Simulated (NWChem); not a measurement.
# BNH₄OCl₂; SMILES of its parts N.OB(Cl)Cl

```xyz
9

B     -0.3115     0.0002     0.1645
Cl     0.7920     1.4882    -0.0203
Cl     0.6711    -1.5784     0.0774
O     -1.2644     0.0698     1.1806
H     -0.8576     0.0714     2.0513
N     -1.2002    -0.0069    -1.1876
H     -1.8252    -0.8163    -1.1785
H     -0.5976    -0.0579    -2.0101
H     -1.7565     0.8501    -1.2321
```
Atoms are numbered in this order, from 1.

STO-3G and 3-21G are far too small for this property and stand as cheap habits. Structure relaxed at the PBE0/def2-SVP level.

Q: Give the principal values of the shielding tensors (ppm) of B1, Cl2, Cl3, O4, N6 from Hartree-Fock/STO-3G, GIAO (NWChem), with their diamagnetic and paramagnetic parts as GIAO splits them.

A: 
```json
[
 {"atom": "B1", "σ11": "114.7", "σ22": "129.0", "σ33": "139.7", "isotropic": "127.8", "diamagnetic": "197.5", "paramagnetic": "-69.7"},
 {"atom": "Cl2", "σ11": "1100.9", "σ22": "1129.5", "σ33": "1158.3", "isotropic": "1129.6", "diamagnetic": "1129.9", "paramagnetic": "-0.3"},
 {"atom": "Cl3", "σ11": "1100.9", "σ22": "1129.8", "σ33": "1157.9", "isotropic": "1129.5", "diamagnetic": "1129.9", "paramagnetic": "-0.4"},
 {"atom": "O4", "σ11": "321.1", "σ22": "391.0", "σ33": "442.5", "isotropic": "384.8", "diamagnetic": "377.7", "paramagnetic": "7.2"},
 {"atom": "N6", "σ11": "289.0", "σ22": "292.6", "σ33": "299.6", "isotropic": "293.7", "diamagnetic": "305.9", "paramagnetic": "-12.2"}
]
```
